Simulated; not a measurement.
Isoelectronic series with 11 electrons, each ion in its NIST ground configuration. Calculated with a radial shooting solver on a logarithmic mesh with Libxc functionals: Dirac Kohn-Sham, BLYP, spin-unpolarised, spherical densities, point nucleus. Total energies (hartree) and mean radii <r> (bohr):

| ion | configuration | E (hartree) | 3s1/2 | 2p3/2 |
|---|---|---|---|---|
| S5+ | [Ne] 3s1 | -392.33137 | 1.413 | 0.4385 |
| Sc10+ | [Ne] 3s1 | -726.74014 | 0.9080 | 0.3033 |
| Fe15+ | [Ne] 3s1 | -1166.85204 | 0.6723 | 0.2321 |
| Ga20+ | [Ne] 3s1 | -1714.33235 | 0.5337 | 0.1879 |
| Kr25+ | [Ne] 3s1 | -2371.32740 | 0.4418 | 0.1578 |
| Nb30+ | [Ne] 3s1 | -3140.49839 | 0.3763 | 0.1360 |
| Pd35+ | [Ne] 3s1 | -4025.08131 | 0.3270 | 0.1194 |
| Sb40+ | [Ne] 3s1 | -5028.96840 | 0.2885 | 0.1063 |
| Ba45+ | [Ne] 3s1 | -6156.8150 | 0.2574 | 0.09576 |
| Pm50+ | [Ne] 3s1 | -7414.1791 | 0.2318 | 0.08705 |
| Dy55+ | [Ne] 3s1 | -8807.7048 | 0.2103 | 0.07974 |
| Lu60+ | [Ne] 3s1 | -10345.3666 | 0.1918 | 0.07351 |
| Os65+ | [Ne] 3s1 | -12036.7993 | 0.1758 | 0.06813 |
| Tl70+ | [Ne] 3s1 | -13893.7530 | 0.1617 | 0.06343 |
| Rn75+ | [Ne] 3s1 | -15930.7352 | 0.1492 | 0.05929 |
| Pa80+ | [Ne] 3s1 | -18165.9425 | 0.1379 | 0.05562 |
| Cm85+ | [Ne] 3s1 | -20622.6602 | 0.1276 | 0.05233 |
| Md90+ | [Ne] 3s1 | -23331.4532 | 0.1182 | 0.04937 |

Time and hardware: 18 timed runs behind this needed 0.06 to 0.07 s of wall time each (median 0.06 s), on one thread (processor not recorded).
